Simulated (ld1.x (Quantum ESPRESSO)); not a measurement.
Plane-wave convergence, PAW potential for F

F, PAW, made with ld1.x (Quantum ESPRESSO) 7.5 (PBEsol, scalar-relativistic). Core [He], reference 2s2 2p5. Waves: 2s (bound): rcut 0.60, rcutus 0.65 bohr; 2s channel at 2.2 Ry: rcut 0.60, rcutus 0.65 bohr; 2p (bound): rcut 1.40, rcutus 1.55 bohr; 2p channel at -0.5 Ry: rcut 1.40, rcutus 1.55 bohr. Local part: all-electron potential smoothed inside 1.10 bohr (lloc = -2). Core correction: Bessel-smoothed model core inside 0.40 bohr. Augmentation charge: PSQ, inside the norm-conserving radii.

The pseudo-atom Hamiltonian at the reference potential is diagonalised in spherical Bessel functions j_l(qr) that vanish at 20 bohr, with q² up to the cutoff. All-electron valence levels (Ry): 2s -2.1844, 2p -0.8123.

Problem. How do the lowest levels (Ry) of each channel move with the cutoff, and are there ghosts?

Solution.

```csv
cutoff (Ry),s #1,s #2,p #1,d #1,d #2,f #1,f #2,Σ f·Δε (mRy)
8,-1.9758,-0.0016,-0.1733,0.0807,0.1930,0.1213,0.2653,3612.2
12,-2.0803,-0.0038,-0.4656,0.0807,0.1930,0.1213,0.2653,1941.8
18,-2.0991,-0.0043,-0.7283,0.0807,0.1930,0.1213,0.2653,590.7
25,-2.1009,-0.0043,-0.8034,0.0807,0.1930,0.1213,0.2653,211.5
35,-2.1205,-0.0046,-0.8119,0.0807,0.1930,0.1213,0.2653,129.8
45,-2.1446,-0.0050,-0.8120,0.0807,0.1930,0.1213,0.2653,81.2
55,-2.1646,-0.0053,-0.8122,0.0807,0.1930,0.1213,0.2653,40.1
70,-2.1783,-0.0056,-0.8123,0.0807,0.1930,0.1213,0.2653,12.5
90,-2.1834,-0.0057,-0.8123,0.0807,0.1930,0.1213,0.2653,2.2
110,-2.1840,-0.0057,-0.8123,0.0807,0.1930,0.1213,0.2653,0.9
140,-2.1841,-0.0057,-0.8123,0.0807,0.1930,0.1213,0.2653,0.8
400,-2.1844,-0.0057,-0.8123,0.0807,0.1930,0.1213,0.2653,0.0
```

Result: no extra level below or beside the all-electron valence levels (s, p, d, f tested); 10 mRy is reached at 80 Ry and 1 mRy at 110 Ry.

Test run stopped at test 3 of 7 (negative rho).

Cost: the run behind this needed 0.84 s on one thread (processor not recorded).
